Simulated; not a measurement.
Input (HF/def2-TZVP):

Input:
```yaml
crystal:
  periodic: [false, false, false]
  atoms:
    - {symbol: Ga, position_ang: [0.03908312, 0.00901922, 0.02739589]}
    - {symbol: H, position_ang: [-0.34102489, -1.49850867, -0.35503713]}
    - {symbol: H, position_ang: [-0.87055175, 1.21891281, -0.49423555]}
basis:
  gaussian:
    orbitals: def2-TZVP
hamiltonian:
  xc: {name: HF}
magnetization: {spin_polarized: true, initial_magnetization: 1}
relax: {f_tol: 0.003, max_steps: 100}
```

End of the output:

```
mean field -52364.51765118 eV, -1924.3605297360 hartree, gradient 2.0e-5 eV, S^2 0.755292; 0 other end points of the search recorded, 0 dependent functions left out
the calculation of the forces begins
reference -52364.51765118 eV, -1924.3605297360 hartree; 17, 16 occupied and 43, 44 virtual orbitals, 445 factors
relax step   4: F+E_penalty+E_count = -52364.51765118 eV  Δ(F+E_penalty+E_count) = -2.740e-6 eV  max|allowed force component| = 1.669e-5 eV/Å  Δτ_max = 0.0007 Å  (21 SCF iters, accepted)
integrals: 0.01 GiB planned
445 factors; integrals over basis functions are off by at most 1.9e-4 eV
mean field: 0.12 GiB planned
mean field -52364.51765118 eV, -1924.3605297360 hartree, gradient 2.0e-5 eV, S^2 0.755292; 1 other end points of the search recorded, 0 dependent functions left out
the calculation of the forces begins
reference -52364.51765118 eV, -1924.3605297360 hartree; 17, 16 occupied and 43, 44 virtual orbitals, 445 factors
Total energy: -52364.51765118 eV, -1924.3605297360 hartree
Atom 0 at     0.036111     0.008333     0.025312 Å, force     0.000017     0.000004     0.000012 eV/Å
Atom 1 at    -0.340949    -1.490927    -0.354366 Å, force    -0.000005    -0.000017    -0.000005 eV/Å
Atom 2 at    -0.867655     1.212017    -0.492823 Å, force    -0.000011     0.000013    -0.000007 eV/Å
Dipole moment:     0.062721     0.014474     0.043965 e Å
```
